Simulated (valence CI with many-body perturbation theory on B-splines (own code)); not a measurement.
## Basis-set convergence for Db100+

Calculated by relativistic CI+MBPT: three valence electrons over a frozen Dirac-Fock core [He], radial functions for each j: 9 s, 9 p, 8 d, 6 f, 3 g, 1 h, with the one-electron correlation potential Σ1 (screened to all orders), the two-electron term Σ2, the three-electron term Σ3, Breit, model QED; selected single and double excitations, second order for the rest, scaled by the run's own slope (own B-spline code, finite nucleus).

No measured spectrum was set against this ion. As an estimate, large intervals hold to a few tenths of a per cent, small ones and those within an open d or f shell to about a per cent.

The reference run has the lowest level (2s^2 2p1/2) J=1/2 and an ionisation energy of 44513.8 eV. Its largest variational space holds 8431 state functions.

Levels are named by their leading jj configuration (3d3/2^4 stands for four electrons in 3d with j = 3/2), which in mixed levels can hold well under half, so a name can repeat and another be missing. Letters in brackets count levels of one name in rising energy.

Changed runs:
A. basis 6 s, 6 p, 5 d, 3 f, 1 g
B. basis 5 s, 5 p, 4 d, 2 f

Excitation energies of the reference run in × 10³ cm⁻¹, and shifts in cm⁻¹:

```csv
Level,Reference,A,B
(2s 2p1/2^2) J=1/2,4059.4,-316,-1068
(2s^2 2p3/2) J=3/2,64715,+540,+371
(2s 2p1/2 2p3/2) J=3/2 [a],67495,+226,-718
(2s 2p1/2 2p3/2) J=5/2,67811,+1097,+607
(2s 2p1/2 2p3/2) J=3/2 [b],68893,+826,+492
(2s 2p1/2 2p3/2) J=1/2,68926,+775,+206
(2p1/2^2 2p3/2) J=3/2,72991,-146,-1238
(2s 2p3/2^2) J=5/2,132413,+984,+106
(2s 2p3/2^2) J=1/2,133903,+724,+23
(2s 2p3/2^2) J=3/2,133917,+1020,+486
(2p1/2 2p3/2^2) J=3/2,136975,+564,-644
(2p1/2 2p3/2^2) J=5/2,137095,+974,+189
Ionisation energy (eV),44513.8,+0.083,+0.0074
```

Run times: 3 timed runs behind this took 4.2 to 10 s of wall time each, on one thread of Arm Neoverse V1. The hosts were shared with other jobs, which can slow a run.
